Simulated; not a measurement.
Task: Neutral darmstadtium, configuration [Rn] 5f14 6d9 7p1 (a chosen configuration; the ground configuration is not known). Method: Dirac Kohn-Sham, B86b exchange with PBE correlation, spin-unpolarised, spherical densities, finite nucleus; open shells fill j = l - 1/2 first; Fermi nuclear charge, rms radius 6.05 fm (estimated from 0.836 A^(1/3) + 0.57 fm); computed with a radial shooting solver on a logarithmic mesh with Libxc functionals. Some entries of the table are withheld. Estimate them.

orbital  occ.  eigenvalue (eV)  r(max) (bohr)
1s1/2       2        -182205.0       0.005544
2s1/2       2        -36682.48        0.03588
2p1/2       2        -35724.84            (1)
2p3/2       4        -25939.04            (2)
3s1/2       2        -9769.732         0.1030
3p1/2       2        -9299.529        0.09383
3p3/2       4        -6944.197         0.1164
3d3/2       4        -6202.339        0.08816
3d5/2       6        -5790.468        0.09375
4s1/2       2        -2754.325         0.2282
4p1/2       2        -2524.926         0.2225
4p3/2       4        -1859.200         0.2640
4d3/2       4        -1500.566         0.2500
4d5/2       6        -1390.909         0.2609
4f5/2       6        -919.7163         0.2139
4f7/2       8        -887.7157         0.2185
5s1/2       2        -695.2956         0.4561
5p1/2       2        -593.8720         0.4608
5p3/2       4        -406.6021         0.5397
5d3/2       4        -258.4615         0.5597
5d5/2       6        -231.6570         0.5824
6s1/2       2        -118.1286         0.9144
6p1/2       2         -82.9023         0.9645
5f5/2       6         -59.0112            (3)
5f7/2       8         -53.6560            (4)
6p3/2       4         -46.4550          1.165
7s1/2       0          -8.8775          2.216
6d3/2       4          -8.3501          1.441
6d5/2       5          -5.9040          1.539
7p1/2       1          -2.9762          2.746
7p3/2       0          -1.0994          3.898

Result: 
(1) 2p1/2 r(max) (bohr): 0.02368
(2) 2p3/2 r(max) (bohr): 0.03533
(3) 5f5/2 r(max) (bohr): 0.6347
(4) 5f7/2 r(max) (bohr): 0.6477

Cost: the calculation behind this needed 0.3 s on one thread (processor not recorded).
